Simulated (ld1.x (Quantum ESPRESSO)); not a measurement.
## Building the RRKJ potential for Zn (PBE, scalar-relativistic).

```json
{
  "Element": "Zn (Z = 30)",
  "Generator": "ld1.x (Quantum ESPRESSO) 7.5",
  "Type": "norm-conserving RRKJ (Kleinman–Bylander form)",
  "Functional": "PBE",
  "Relativity": "scalar-relativistic",
  "Frozen core": "[Ar]",
  "Valence charge": "12",
  "Reference configuration": "3d9 4s0 4p0 (charge +3)",
  "Partial waves": "4s (bound, empty): rc 1.30 bohr; 4p (bound, empty): rc 2.10 bohr; 3d (bound): rc 1.35 bohr",
  "Local potential": "all-electron potential smoothed inside 1.00 bohr (lloc = -1)",
  "Core correction": "a·sin(br)/r model core inside 1.20 bohr"
}
```

All-electron outer shells of the reference configuration (PBE, scalar-relativistic, ld1.x):

```json
{"shell": "3p", "level (eV)": "-125.06", "outermost node (bohr)": "0.25", "outermost maximum (bohr)": "0.59"}
{"shell": "3d", "level (eV)": "-50.72", "outermost node (bohr)": "–", "outermost maximum (bohr)": "0.56"}
{"shell": "4s", "level (eV)": "-35.56", "outermost node (bohr)": "0.83", "outermost maximum (bohr)": "1.77"}
{"shell": "4p", "level (eV)": "-26.64", "outermost node (bohr)": "0.89", "outermost maximum (bohr)": "2.04"}
```

Task: Is a potential produced?

Result: No. ld1.x (Quantum ESPRESSO) 7.5 stopped with "compute_chi: n is too large": the Bessel-function wave could not be built (negative determinant in compute_phi), and the routine for χ then failed on it.

The run behind this lasted 0.08 s of wall time on one thread (processor not recorded).
